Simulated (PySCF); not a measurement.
Problem. Write Cartesian coordinates for Al(OMe2)F3 (`C[O](C)->[Al]([F])([F])[F]`) as optimised with PBE0-D3(BJ)/def2-SVP.

Solution. 
```xyz
13
C2H6AlF3O angstrom
Al     0.2376   -0.3556   -1.7387
O     -0.0003   -0.0014    0.1207
C     -1.1612   -0.4380    0.8197
C      0.9353    0.7780    0.8589
H     -1.6913   -1.1186    0.1432
H     -1.7909    0.4249    1.0843
H     -0.8563   -0.9811    1.7269
H      0.4927    1.7507    1.1224
H      1.2241    0.2316    1.7692
H      1.8093    0.9064    0.2098
F      1.9065   -0.3571   -1.7659
F     -0.4935    0.9172   -2.5224
F     -0.5813   -1.8093   -1.8059
```

Orientation and origin are arbitrary. Atoms count from 1 in this order. Of the pairs four or more bonds apart, H5···F13 is among the closest relative to their van der Waals radii: 2.35 Å, 88 % of the sum of Bondi's values. Al1 (aluminium bonded to 3 F and O) is distorted tetrahedral (angles from 98.0° to 119.3°). O2 (oxygen bonded to Al and 2 C) is planar (angles 121.7°, 121.6° and 116.7°, sum 359.9°, 0.03 Å off the plane of its three neighbours).

Bonds between heavy atoms (Å): Al1–O2 1.908, Al1–F11 1.669, Al1–F12 1.664, Al1–F13 1.670, O2–C3 1.424, O2–C4 1.424.

Computed with PBE0-D3(BJ)/def2-SVP geometry optimisation, gas phase (PySCF).

Point group: Cs (every atom within 0.08 Å of its image). Whether it is a minimum is left open (no frequencies).

The PBE0-D3(BJ)/def2-SVP geometry optimisation behind this (13 atoms in its input) took 1.8 min of wall time on one thread of Intel Xeon at 2.7 GHz, with a peak memory of 0.55 GiB. The host was shared with other jobs, which can slow a run.
